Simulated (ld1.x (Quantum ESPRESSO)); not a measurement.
# Pseudopotential generation for palladium (Pd): PAW, PBE, scalar-relativistic.

```
Element                 : palladium (Pd)
Generator               : ld1.x (Quantum ESPRESSO) 7.5
Type                    : PAW
Functional              : PBE
Relativity              : scalar-relativistic
Frozen core             : [Ar] 3d10
Valence charge          : 18
Reference configuration : 4s2 4p6 4d10 5s0 5p0
Partial waves           : 4s (bound): rcut 1.25, rcutus 1.30 bohr; 5s (bound, empty): rcut 1.25, rcutus 1.30 bohr; 4p (bound): rcut 1.40, rcutus 1.70 bohr; 5p (bound, empty): rcut 1.40, rcutus 1.70 bohr; 4d (bound): rcut 1.60, rcutus 2.20 bohr; 4d channel at 2.45 Ry: rcut 1.60, rcutus 2.20 bohr
Local potential         : all-electron potential smoothed inside 1.85 bohr (lloc = -1)
Core correction         : a·sin(br)/r model core, default radius (core density twice the valence density)
Augmentation charge     : BESSEL, radius 1.15 bohr
```

All-electron outer shells of the reference configuration (PBE, scalar-relativistic, ld1.x):

```csv
shell,level (eV),outermost node (bohr),outermost maximum (bohr)
3p,-516.07,0.15,0.34
3d,-325.51,–,0.28
4s,-85.33,0.45,0.85
4p,-51.20,0.46,0.91
4d,-4.05,0.45,1.10
5s,-3.32,1.15,2.67
5p,-0.31,1.32,4.52
```

Calculated quality:

```json
{
 "Cutoffs needed": "35 Ry and 55 Ry (the cutoffs (Ry, on a coarse ladder) from which the occupation-weighted sum of valence levels, in a spherical-Bessel basis at the reference potential, stays within 10 and 1 mRy of its value at 400 Ry)",
 "Ghost test": "no extra level below or beside the all-electron valence levels (s, p, d, f tested) (spherical-Bessel basis up to 400 Ry, 20 bohr box)",
 "Configuration tests": "test run stopped at test 4 of 7 (negative rho)",
 "Lowest eigenvalue of the overlap operator": "0.06 (s channel)"
}
```

Generation and tests took about 1.7 s on one core of a shared server CPU.
